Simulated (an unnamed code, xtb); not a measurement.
Bond length: GFN2-xTB against B3LYP (VWN5) for 7 species with Ge–H bonds (Å; each level at its own relaxed geometries; xtb for GFN2-xTB; the unnamed code for the rest; where no basis is named, def2-TZVP; DFT functionals carry a dispersion term only where D3 is named).

```tsv
species	quantity	GFN2-xTB	PBE	B3LYP (VWN5)	GFN2-xTB − B3LYP (VWN5)
digermane (SMILES [GeH3][GeH3]), singlet	mean Ge–H bond	1.498	1.548	1.540	-0.042
[Ge3H7]+, singlet	mean Ge–H bond	1.511	1.542	1.533	-0.022
GeH2Cl2, singlet	mean Ge–H bond	1.513	1.540	1.530	-0.017
Ge2H10Si2 (SMILES [SiH3][GeH]([SiH3])[GeH3]), singlet	mean Ge–H bond	1.513	1.550	1.543	-0.029
GeH2(CH3)2, singlet	mean Ge–H bond	1.506	1.554	1.546	-0.041
GeH3(iBu) (SMILES CC(C)[CH2][GeH3]), singlet	mean Ge–H bond	1.496	1.551	1.543	-0.046
trigermane (SMILES [GeH3][GeH2][GeH3]), singlet	mean Ge–H bond	1.503	1.549	1.541	-0.038
```

Over these rows GFN2-xTB lies above B3LYP (VWN5) in 0 and below it in 7. Mean signed difference -0.034 Å (median -0.038), mean absolute 0.034 Å. Range: -0.046 (GeH3(iBu) (SMILES CC(C)[CH2][GeH3]), singlet) to -0.017 (GeH2Cl2, singlet); nearest: GeH2Cl2, singlet.

B3LYP (VWN5) is itself an approximate functional, so these are differences between two approximations. How the rows were picked: each rests on the lowest structure that B3LYP (VWN5) found for a species, here main-group singlets alone whose bonds of this kind lie within 0.06 Å of each other, and only if it has the bonds drawn (isomer and cluster sets apart). 12 such values of this class stand on points that pass the checks (modes over 15 cm⁻¹, clear bonding, no singlet with degenerate open orbitals and, where defined, T1 under 0.022 for singlets or 0.03 for open shells and <S²> within 0.1 of the pure value); species with a large T1 in CCSD(T) are not taken. For 8 of them GFN2-xTB reaches like points (same bonds, angles within 12°, torsions within 30°, angle sums at three-coordinate atoms within 8°) that pass too; the other 4 are left out, so the spread may be understated. These 7, one a species, are a random draw from those not tabulated elsewhere. Differences are taken before rounding.
